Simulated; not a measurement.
Values are calculated unless marked as measured or tabulated.
Problem. The mean radii <r> (bohr) of the occupied orbitals of an atom or ion are listed with their occupations. Code: a radial shooting solver on a logarithmic mesh with Libxc functionals. Model: non-relativistic Kohn-Sham, TPSS, spin-polarised, spherical densities, point nucleus; meta-GGA in the generalised Kohn-Sham scheme.

| orbital | occ. | <r> |
|---|---|---|
| 1s up | 1 | 0.01738 |
| 1s down | 1 | 0.01738 |
| 2s up | 1 | 0.07293 |
| 2s down | 1 | 0.07293 |
| 2p up | 3 | 0.06156 |
| 2p down | 3 | 0.06156 |
| 3s up | 1 | 0.1824 |
| 3s down | 1 | 0.1824 |
| 3p up | 3 | 0.1733 |
| 3p down | 3 | 0.1733 |
| 3d up | 5 | 0.1506 |
| 3d down | 5 | 0.1506 |
| 4s up | 1 | 0.3937 |
| 4s down | 1 | 0.3937 |
| 4p up | 3 | 0.3947 |
| 4p down | 3 | 0.3947 |
| 4d up | 5 | 0.3944 |
| 4d down | 5 | 0.3944 |
| 4f up | 7 | 0.3897 |
| 4f down | 7 | 0.3897 |
| 5s up | 1 | 0.8402 |
| 5s down | 1 | 0.8402 |
| 5p up | 3 | 0.8853 |
| 5p down | 3 | 0.8852 |
| 5d up | 5 | 1.020 |
| 5d down | 5 | 1.019 |
| 6s up | 1 | 1.949 |
| 6s down | 1 | 1.947 |
| 6p up | 3 | 2.203 |
| 6p down | 2 | 2.210 |

Name the element and its charge. Open shells, if any, are filled with parallel spins first.

Solution. Z = 87, francium, charge +2: Fr2+ in [Hg] 6p5. The 1s radius gives Z: for a bare nucleus <r> = 1.5/Z, 0.01724 bohr for Z = 87, and screening makes it slightly larger (0.01738 here). The occupations add up to 85, and the charge is Z minus that.

Cost: the calculation behind this needed 0.22 s of wall time on one thread (processor not recorded).
